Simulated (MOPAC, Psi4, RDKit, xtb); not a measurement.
Two geometries of SMILES C=C[SiH2]C(=O)O, relaxed at B3LYP-D3(BJ)/def2-SVP with one dihedral held; other torsions can differ between them too.

Structure A

```
12

C     -2.2306     0.6920     0.1462
C     -1.0735     0.3902    -0.4587
Si     0.0540    -0.9901     0.1119
C     -0.4765    -2.6051    -0.8136
O      0.0152    -3.0115    -1.8380
O     -1.5238    -3.2210    -0.2183
H     -2.8987     1.4732    -0.2336
H     -2.5635     0.1747     1.0535
H     -0.8019     0.9404    -1.3692
H     -0.0936    -1.2058     1.5778
H      1.4705    -0.7306    -0.2543
H     -1.7569    -3.9879    -0.7767
```

Structure B

```
12

C     -2.4875     0.5187    -0.1177
C     -1.2464     0.2876    -0.5705
Si     0.0807    -0.6327     0.3625
C     -0.5766    -1.2164     2.0891
O     -1.7035    -1.0981     2.5108
O      0.3967    -1.8101     2.8130
H     -3.2189     1.0710    -0.7191
H     -2.8151     0.1625     0.8633
H     -0.9755     0.6675    -1.5660
H      1.2810     0.2179     0.6060
H      0.5252    -1.8556    -0.3670
H     -0.0033    -2.0862     3.6605
```

Which is lower in energy at the level Psi4 with DF-MP2 (frozen core)/cc-pVTZ // B3LYP-D3(BJ)/def2-SVP, and by how much?

B is lower, by 3.08 kJ/mol (dihedral C1–C2–Si3–C4: 90° in A, 0° in B).

E(B) − E(A) in kJ/mol at the other levels, on the same two geometries: MMFF94 // B3LYP-D3(BJ)/def2-SVP (RDKit) 8.64; PBE/def2-TZVP // B3LYP-D3(BJ)/def2-SVP (Psi4) -2.59; PBE-D3(BJ)/def2-TZVP // B3LYP-D3(BJ)/def2-SVP (Psi4) -3.28; HF/cc-pVTZ // B3LYP-D3(BJ)/def2-SVP (Psi4) -1.83; UFF // B3LYP-D3(BJ)/def2-SVP (RDKit) 12.65; PM6, restricted, heats of formation // B3LYP-D3(BJ)/def2-SVP (MOPAC) -4.51; AM1, restricted, heats of formation // B3LYP-D3(BJ)/def2-SVP (MOPAC) -4.41; GFN1-xTB // B3LYP-D3(BJ)/def2-SVP (xtb) -4.85.
